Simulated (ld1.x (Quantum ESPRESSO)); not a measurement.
# Pseudopotential generation for actinium: PAW, PBE, scalar-relativistic.

```json
{"Element": "Ac (Z = 89)", "Generator": "ld1.x (Quantum ESPRESSO) 7.5", "Type": "PAW", "Functional": "PBE", "Relativity": "scalar-relativistic", "Frozen core": "[Xe] 4f14 5d10", "Valence charge": "11", "Reference configuration": "6s2 6p6 6d1.5 7s1.5 7p0", "Partial waves": "6s (bound): rcut 2.00, rcutus 2.35 bohr; 7s (bound): rcut 2.00, rcutus 2.35 bohr; 6p (bound): rcut 2.65, rcutus 3.00 bohr; 7p (bound, empty): rcut 2.65, rcutus 3.00 bohr; 6d (bound): rcut 4.00, rcutus 4.60 bohr; 6d channel at 1.55 Ry: rcut 4.00, rcutus 4.60 bohr; 5f channel at 0.4 Ry: rcut 3.15, rcutus 3.95 bohr", "Local potential": "all-electron potential smoothed inside 3.35 bohr (lloc = -2)", "Core correction": "Bessel-smoothed model core, default radius (core density twice the valence density)", "Augmentation charge": "GAUSS, radius 2.10 bohr"}
```

All-electron outer shells of the reference configuration (PBE, scalar-relativistic, ld1.x):

```json
{"shell": "5p", "level (eV)": "-174.70", "outermost node (bohr)": "0.43", "outermost maximum (bohr)": "0.75"}
{"shell": "5d", "level (eV)": "-79.69", "outermost node (bohr)": "0.45", "outermost maximum (bohr)": "0.86"}
{"shell": "6s", "level (eV)": "-40.16", "outermost node (bohr)": "0.84", "outermost maximum (bohr)": "1.45"}
{"shell": "6p", "level (eV)": "-19.74", "outermost node (bohr)": "0.95", "outermost maximum (bohr)": "1.75"}
{"shell": "7s", "level (eV)": "-3.78", "outermost node (bohr)": "1.90", "outermost maximum (bohr)": "3.76"}
{"shell": "6d", "level (eV)": "-2.03", "outermost node (bohr)": "1.17", "outermost maximum (bohr)": "2.68"}
{"shell": "7p", "level (eV)": "-1.12", "outermost node (bohr)": "2.41", "outermost maximum (bohr)": "5.33"}
```

What the tests gave:

- Cutoffs needed: 10 Ry and 18 Ry (the cutoffs (Ry, on a coarse ladder) from which the occupation-weighted sum of valence levels, in a spherical-Bessel basis at the reference potential, stays within 10 and 1 mRy of its value at 400 Ry)
- Ghost test: no extra level below or beside the all-electron valence levels (s, p, d, f tested) (spherical-Bessel basis up to 400 Ry, 20 bohr box)
- Configuration tests: test run stopped at test 4 of 7 (negative rho)
- Lowest eigenvalue of the overlap operator: 0.10 (p channel)

Generation and tests took about 1.7 s on one core of a shared server CPU.
